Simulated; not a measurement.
Reactions of C6H8, SMILES `C=CCC#CC`.

Program: an electronic-structure code. Geometries: PBE0-D4/def2-TZVP. ΔE: electronic, gas phase. CCSD(T)/CBS adds triple-zeta CCSD(T) − MP2 to the extrapolated MP2 energy (def2 sets, frozen cores). This one scheme is used for every species, atoms too. Functionals use def2-TZVPP. No spin–orbit coupling; open shells (•) take unrestricted orbitals. Spin–orbit coupling would lower the free atoms: a little for C. One conformer a species, not always the lowest.

```csv
reaction,B2PLYP (eV),CCSD(T)/CBS(def2) (eV)
`C=CCC#CC` → `CC1=CCC=C1`,-1.37,-1.47
`C=CCC#CC` + `CCNC(C)(C)C` → `C=CN(CC)C(C)(C)C` + `CC#CC`,-0.07,-0.06
`C=CCC#CC` → 6 C• + 8 H•,62.23,62.51
`C=CCC#CC` + `FCCl` → `C=CCC(F)Cl` + `C#CC`,-0.01,-0.08
`C=CCC#CC` → `CC=C=C=CC`,0.15,0.26
`C=CCC#CC` + H₂S → `CC#CS` + `C=CC`,0.12,0.18
```

Largest T1 diagnostic: 0.013, for `CC=C=C=CC`.

Wall times of runs on species here: PBE0-D4/def2-TZVP vibrational analysis (8 runs), 2.9 s to 4 min each. They ran on 2 to 4 threads of Arm Neoverse V1 or Arm Neoverse V2 (where recorded), plus one NVIDIA H100 GPU for one of the runs. Some shared hosts and GPUs; development build.
